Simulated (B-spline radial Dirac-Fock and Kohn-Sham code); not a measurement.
# What relativity does to the binding energies of Bh⁶⁶⁺

System: Bh⁶⁶⁺, configuration [Kr] 4d5 (predicted ground configuration).

Both columns are ΔSCF binding energies of the configuration average from a radial finite-basis atomic code: non-relativistic Hartree-Fock with a point nucleus, and Dirac-Fock with a finite nucleus and the Coulomb interaction alone, averaged over the two j levels with weights 2j+1.

```
shell  Hartree-Fock (eV)  Dirac-Fock (eV)  shift (eV)  shift (%)
   1s           142175.4         174194.5   +32019.09     +22.52
   2s            28850.8          38037.4    +9186.60     +31.84
   2p            28141.4          31407.3    +3265.91     +11.61
   3s            10445.4          12981.1    +2535.78     +24.28
   3p            10102.8          11128.1    +1025.35     +10.15
   3d             9479.4           9512.2      +32.84      +0.35
   4s             5126.5           6029.9     +903.34     +17.62
   4p             4955.8           5342.7     +386.92      +7.81
   4d             4672.8           4722.2      +49.39      +1.06
```

Relativity binds 1s, 2s, 2p, 3s, 3p, 3d, 4s, 4p, 4d more strongly, among those listed most of all 2s in relative terms.

Values without a named source are computed, but for edge energies of neutral atoms, which are taken from tables.
